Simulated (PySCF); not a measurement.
# The 1-electron isoelectronic series, spin-free X2C

Calculated with PySCF 2.14 from differences of total energies of unrestricted determinants, without spin-orbit coupling. Each ion has its own even-tempered basis scaled to its charge (18s7p4d4f3g for the first); frozen: nothing. Ionisation energies in eV.

```csv
ion,configuration,UHF,LDA,PBE,PBE0,r2SCAN,"NIST (with spin-orbit, Breit and QED)"
He⁺,1s1 (2S),54.426,52.839,54.256,54.337,54.430,54.418 (t)
Ne⁹⁺,1s1 (2S),1362.4,1351.7,1360.8,1361.2,1362.4,1362.2 (t)
K¹⁸⁺,1s1 (2S),4935.5,4914.0,4932.5,4933.3,4935.6,4934.0 (t)
Co²⁶⁺,1s1 (2S),10016.7,9985.3,10012.6,10013.7,10017.0,10012.1 (t)
Br³⁴⁺,1s1 (2S),16947.8,16906.3,16943.1,16944.3,16948.5,16937.1 (t)
Ru⁴³⁺,1s1 (2S),27056.0,27002.8,27051.1,27052.4,27057.5,27033.6 (t)
Te⁵¹⁺,1s1 (2S),38216.5,38152.4,38212.2,38213.3,38219.0,38177.7 (t)
Nd⁵⁹⁺,1s1 (2S),51577.8,51502.4,51575.1,51575.8,51582.0,51515.8 (t)
Er⁶⁷⁺,1s1 (2S),67336.0,67248.7,67336.4,67336.3,67342.7,67241.48 ± 0.07 (t)
Os⁷⁵⁺,1s1 (2S),85751.5,85651.8,85757.3,85755.9,85761.9,85614.42 ± 0.15 (t)
Po⁸³⁺,1s1 (2S),107176.6,107063.9,107191.0,107187.4,107192.6,106983.4 ± 0.5 (t)
U⁹¹⁺,1s1 (2S),132088.2,131962.3,132116.5,132109.4,132113.0,131816.2 ± 0.5 (t)
Fm⁹⁹⁺,1s1 (2S),161167.2,161028.3,161217.6,161205.0,161205.6,160808 ± 6 (t)
Hs¹⁰⁷⁺,1s1 (2S),195398.8,195248.0,195484.7,195463.2,195459.3,194911 ± 14 (t)
```

Each ion has its own basis, so a series isn't perfectly smooth.

NIST values marked (s) are semi-empirical, (t) theoretical. Open shells are high-spin determinants of the terms that Hund's rules give.
